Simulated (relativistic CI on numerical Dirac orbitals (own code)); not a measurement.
**Calculated levels, Sg⁴⁶⁺**

Computed by Dirac-Coulomb-Breit CI, separate exchange-only KLI orbitals for each configuration, a model potential for QED, unscaled Slater integrals (own radial code, finite nucleus).

Configuration list (outside the closed core [Kr]): 4d10 4f14, 4d10 4f13 5s, 4d10 4f12 5s2, 4d10 4f13 5p, 4d10 4f12 5s 5p, 4d10 4f13 5d, 4d9 4f14 5s, 4d10 4f12 5p2, 4d10 4f12 5s 5d, 4d9 4f13 5s2, 4d10 4f13 5f, 4d10 4f12 5p 5d, 4d9 4f13 5s 5p, 4d9 4f14 5p, 4d10 4f13 6s, 4d10 4f13 5g. Levels of other configurations are missing.

```
No.    Configuration  Term  J   E (eV)    %  Landé g  Lifetime (s)
  1        4d10 4f14    1S  0    0.000  100                       
  2     4d10 4f13 5s   3F°  4  336.722  100    1.242              
  3     4d10 4f13 5s   1F°  3  337.878   53    1.031              
  4     4d10 4f13 5s   3F°  2  364.201  100    0.657      6.27e-06
  5     4d10 4f13 5s   3F°  3  365.158   53    1.036              
  6     4d10 4f13 5p    3D  3  436.907   56    1.199      1.37e-11
  7     4d10 4f13 5p    3G  4  437.799   42    1.074      1.33e-11
  8     4d10 4f13 5p    3G  3  464.594   74    0.814      1.34e-11
  9     4d10 4f13 5p    3F  2  466.237   43    0.885      1.30e-11
 10     4d10 4f13 5p    3G  5  632.367  100    1.193      5.11e-13
 11     4d10 4f13 5p    1D  2  632.499   54    1.054      5.52e-13
 12     4d10 4f13 5p    1F  3  634.395   43    1.133      5.21e-13
 13     4d10 4f13 5p    3F  4  636.492   72    1.174      4.94e-13
 14     4d10 4f13 5p    3D  1  657.674  100    0.488      5.48e-13
 15     4d10 4f13 5p    3G  4  660.755   54    1.030      5.11e-13
 16     4d10 4f13 5p    3F  2  661.974   54    0.867      5.13e-13
 17     4d10 4f13 5p    3F  3  663.654   49    0.988      4.97e-13
 18    4d10 4f12 5s2    3H  6  684.740   93    1.147              
 19    4d10 4f12 5s2    3F  4  686.821   60    1.135      2.63e-07
 20    4d10 4f12 5s2    1D  2  694.421   52    1.068      6.30e-07
 21    4d10 4f12 5s2    3P  0  706.917   59                       
 22    4d10 4f12 5s2    3H  5  711.368  100    1.025      3.09e-06
 23    4d10 4f12 5s2    1G  4  713.964   37    1.030      3.50e-07
 24    4d10 4f12 5s2    3F  3  714.622  100    1.075      8.96e-07
 25    4d10 4f12 5s2    3P  2  721.334   57    1.146      1.77e-06
 26    4d10 4f12 5s2    1I  6  722.635   93    1.003              
 27    4d10 4f12 5s2    3P  1  725.901   99    1.493              
 28    4d10 4f12 5s2    3H  4  740.205   70    0.860      9.16e-07
 29    4d10 4f12 5s2    1D  2  746.832   44    0.927      6.30e-08
 30    4d10 4f12 5s2    1S  0  763.037   59                       
 31  4d10 4f12 5s 5p   5G°  6  773.954   38    1.191      9.02e-10
 32  4d10 4f12 5s 5p   3G°  4  776.231   22    1.179      1.97e-09
 33  4d10 4f12 5s 5p   3I°  7  781.085   46    1.175      3.01e-11
 34     4d10 4f13 5d   3P°  2  781.383   62    1.341      3.48e-13
 35  4d10 4f12 5s 5p   3H°  6  781.539   26    1.110      3.21e-11
 36  4d10 4f12 5s 5p   3G°  5  781.839   40    1.119      2.45e-11
 37  4d10 4f12 5s 5p   3G°  5  783.267   39    1.182      2.95e-11
 38  4d10 4f12 5s 5p   3F°  4  783.629   25    1.102      3.06e-11
 39  4d10 4f12 5s 5p   3F°  3  783.642   24    1.078      2.99e-11
 40  4d10 4f12 5s 5p   3D°  2  783.963   27    1.101      1.03e-08
 41     4d10 4f13 5d   3H°  5  784.489   49    1.029      3.01e-13
 42     4d10 4f13 5d   3F°  3  786.125   42    1.143      3.15e-13
 43     4d10 4f13 5d   3G°  4  787.569   45    1.067      2.98e-13
 44  4d10 4f12 5s 5p   3D°  1  790.821   41    0.899      2.90e-11
 45  4d10 4f12 5s 5p   3F°  3  791.039   27    1.174      2.99e-11
 46  4d10 4f12 5s 5p   3F°  2  791.186   25    1.079      2.95e-11
 47  4d10 4f12 5s 5p   3P°  0  796.475   60               4.29e-08
 48  4d10 4f12 5s 5p   5I°  5  801.131   27    1.019      1.49e-09
 49  4d10 4f12 5s 5p   3G°  4  803.383   24    1.028      3.93e-10
 50  4d10 4f12 5s 5p   3P°  1  803.495   39    1.386      2.51e-11
 51  4d10 4f12 5s 5p   5G°  3  804.128   28    1.086      5.92e-10
 52  4d10 4f12 5s 5p   5I°  6  807.987   31    1.074      3.03e-11
 53  4d10 4f12 5s 5p   3H°  5  808.262   27    1.041      2.87e-11
 54  4d10 4f12 5s 5p   3G°  4  809.237   28    0.974      2.50e-11
 55  4d10 4f12 5s 5p   5F°  2  809.764   24    1.125      7.66e-11
 56  4d10 4f12 5s 5p   3G°  5  810.872   28    1.094      2.93e-11
 57  4d10 4f12 5s 5p   1G°  4  810.962   20    1.023      2.58e-11
 58  4d10 4f12 5s 5p   3G°  3  811.510   26    0.997      2.70e-11
 59     4d10 4f13 5d   3H°  4  811.639   65    0.909      3.96e-13
 60  4d10 4f12 5s 5p   5G°  4  811.742   23    1.078      1.19e-12
 61  4d10 4f12 5s 5p   3G°  3  811.933   27    1.043      2.41e-11
 62     4d10 4f13 5d   3D°  1  812.013   46    0.977      2.67e-13
 63      4d9 4f14 5s    3D  3  812.435  100    1.325      2.07e-13
 64  4d10 4f12 5s 5p   3K°  6  812.611   39    0.994      3.29e-10
 65     4d10 4f13 5d   3F°  2  812.880   48    0.886      3.82e-13
 66  4d10 4f12 5s 5p   3F°  2  813.131   24    1.021      1.74e-12
 67      4d9 4f14 5s    1D  2  814.415   58    1.060      2.04e-13
 68  4d10 4f12 5s 5p   5D°  1  814.771   41    1.630      1.62e-10
 69     4d10 4f13 5d   3G°  3  815.617   70    0.836      3.01e-13
 70  4d10 4f12 5s 5p   3D°  3  818.376   28    1.213      2.29e-11
```

Energies count from the lowest computed level; ° marks odd parity; lifetimes are radiative, by E1, M1, E2, M2 decay to levels of this space only; some are left blank where a channel outside the calculation adds to the decay or the decay crosses a small, uncertain gap.

The mean weight of the leading LS term, summed over parents, in these 70 levels is 51 %, and that of the leading jj configuration (from the same eigenvectors) 98 %, so jj coupling describes them better and the LS labels are nominal.

At this charge energies of transitions that change n are usually good to better than 1 %, and those within a shell (Δn = 0) to a few per cent.

LS names give the leading component of a level, which can be under half, so a name can repeat, a term be missing and a line seem to break the LS rules.

Cost: the calculation behind this took 2.5 s on one thread (processor not recorded).
